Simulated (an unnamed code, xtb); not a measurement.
GFN2-xTB against B3LYP (VWN5)-D3(BJ) for SnHCl3, multiplicity 1. Each level is taken at its own relaxed geometries (xtb for GFN2-xTB; the unnamed code for the rest; where no basis is named, def2-TZVP with def2 ECPs; correlated levels with the program's default frozen cores; DFT functionals carry a dispersion term only where D3 is named).

The structure compared is the lowest at B3LYP (VWN5)-D3(BJ) among those that both levels reach and that pass the checks made (modes over 15 cm⁻¹, clear bonding, no singlet with degenerate open orbitals and, where defined, T1 under 0.022 for singlets or 0.03 for open shells and <S²> within 0.1 of the pure value). Its geometry at GFN2-xTB:

```xyz
5

Sn     0.1176    -0.1251    -0.0258
Cl     0.8042     1.3983     1.5585
Cl    -0.3166     1.0715    -1.9447
Cl    -1.9012    -0.9632     0.6985
H      1.2960    -1.3814    -0.2865
```
Charge 0, spin multiplicity 1.

```csv
quantity,GFN2-xTB,B3LYP (VWN5)-D3(BJ),MP2
"C2v saddle (square planar, trans Cl/Cl, Cl/H; mode on H atoms) above the C3v minimum (kcal/mol)",25.0,(withheld),43.4
mean Cl–Sn bond (Å),2.303,(withheld),2.287
mean Sn–H bond (Å),1.742,(withheld),1.675
highest mode (cm⁻¹),1309,(withheld),2100
harmonic zero-point energy (kcal/mol),4.85,(withheld),6.90
```

### Question
Estimate the withheld B3LYP (VWN5)-D3(BJ) values from the levels shown.

### Answer

- C2v saddle (square planar, trans Cl/Cl, Cl/H; mode on H atoms) above the C3v minimum (kcal/mol), B3LYP (VWN5)-D3(BJ): 38.2
- mean Cl–Sn bond (Å), B3LYP (VWN5)-D3(BJ): 2.322
- mean Sn–H bond (Å), B3LYP (VWN5)-D3(BJ): 1.697
- highest mode (cm⁻¹), B3LYP (VWN5)-D3(BJ): 1971
- harmonic zero-point energy (kcal/mol), B3LYP (VWN5)-D3(BJ): 6.48

GFN2-xTB − B3LYP (VWN5)-D3(BJ): C2v saddle (square planar, trans Cl/Cl, Cl/H; mode on H atoms) above the C3v minimum (kcal/mol) -13.2; mean Cl–Sn bond (Å) -0.019; mean Sn–H bond (Å) +0.045; highest mode (cm⁻¹) -662; harmonic zero-point energy (kcal/mol) -1.63.

Energy differences are electronic, without zero-point terms. The ab initio and DFT runs are restricted. MP2 started from a stationary point reached with B3LYP (VWN5)-D3(BJ)/def2-TZVP with def2 ECPs. Only some starts were tried; other isomers or loose complexes may lie lower. Modes are matched by rank, not by symmetry. 

B3LYP (VWN5)-D3(BJ) is itself an approximate functional, so these are differences between two approximations. Differences are taken before rounding.
Bonds are judged by distance (1.2 times the sum of covalent radii, 1.32 for bridging hydrogen, 1.5 where pieces are held stiffly; atoms across a flat four-ring of two O, N, S or halogen bridges, and doubly bridged s-block atoms, are not joined).
